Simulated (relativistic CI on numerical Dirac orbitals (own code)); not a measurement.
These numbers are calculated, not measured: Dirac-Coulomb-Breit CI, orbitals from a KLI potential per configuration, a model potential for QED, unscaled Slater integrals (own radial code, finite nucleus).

Configuration list (outside the closed core [Kr] 4d10): 4f14.5s2.5p6, 4f14.5s2.5p5.5d, 4f14.5s2.5p5.5f, 4f14.5s.5p6.5d, 4f14.5s2.5p5.5g, 4f14.5s.5p6.5f, 4f14.5s2.5p5.6s, 4f14.5s.5p6.5g, 4f14.5s2.5p5.6p, 4f14.5s2.5p5.6d, 4f14.5s.5p6.6s, 4f13.5s2.5p6.5d, 4f14.5s2.5p5.6f, 4f14.5s.5p6.6p, 4f14.5p6.5d.5f, 4f14.5p6.5d2, 4f14.5p5.5d3, 4f14.5p5.5d2.5f, 4f14.5p5.5d2.5g, 4f14.5p5.5d2.6s, 4f14.5p6.5f2, 4f14.5p5.5d.5f2, 4f14.5p5.5f3, 4f14.5p5.5f2.5g, 4f14.5p5.5f2.6s, 4f14.5p6.5g2, 4f14.5p5.5d.5g2, 4f14.5p5.5f.5g2, 4f14.5p5.5g3, 4f14.5p5.5g2.6s. Double excitations out of closed p, d and f shells are left out; levels of such configurations are missing from the list, as are those of other unlisted configurations, and high levels can miss mixing partners. These lack a partner that the ground configuration has and come out too high: 4f14.5s2.5p5.6p, 4f14.5s2.5p5.6d, 4f13.5s2.5p6.5d, 4f14.5s2.5p5.6f.

At this charge energies of transitions that change n are usually good to better than 1 %, and those within a shell (Δn = 0) to a few per cent.

Outline of the computed level scheme of Db XXXVIII. Lowest level of each configuration: 4f14.5s2.5p6 1S_0 at 0.000 eV; 4f14.5s2.5p5.5d 3P°_0 at 138.118 eV; 4f14.5s2.5p5.5f 3D_1 at 351.437 eV; 4f14.5s.5p6.5d 3D_1 at 416.801 eV; 4f14.5s2.5p5.6s 3P°_2 at 419.205 eV; 4f14.5s2.5p5.6p 3P_1 at 466.952 eV; 4f14.5s2.5p5.5g 3F°_2 at 535.406 eV.

Some strong electric-dipole decays among the lowest 45 levels: 4f14.5s2.5p5.5d 1P°_1 → 4f14.5s2.5p6 1S_0 (5.4e+12 s⁻¹); 4f14.5s2.5p5.6s 1P°_1 → 4f14.5s2.5p6 1S_0 (3.2e+12 s⁻¹); 4f14.5s.5p6.5d 3D_2 → 4f14.5s2.5p5.5d 3F°_3 (2.3e+12 s⁻¹); 4f14.5s.5p6.5d 3D_3 → 4f14.5s2.5p5.5d 3F°_4 (2.1e+12 s⁻¹); 4f14.5s.5p6.5d 3D_1 → 4f14.5s2.5p5.5d 3P°_1 (1.9e+12 s⁻¹); 4f14.5s2.5p5.6p 3D_2 → 4f14.5s2.5p5.5d 3F°_3 (1.8e+12 s⁻¹); 4f14.5s2.5p5.5d 1P°_1 → 4f14.5s2.5p6 1S_0 (1.7e+12 s⁻¹); 4f14.5s.5p6.5d 3D_1 → 4f14.5s2.5p5.5d 3D°_2 (1.5e+12 s⁻¹).

LS names give the leading component of a level, which can be under half, so a name can repeat, a term be missing and a line seem to break the LS rules.

Run time: the calculation behind this took 6.7 s of wall time on one thread of Arm Neoverse V2. The host was shared, so the time is rough.
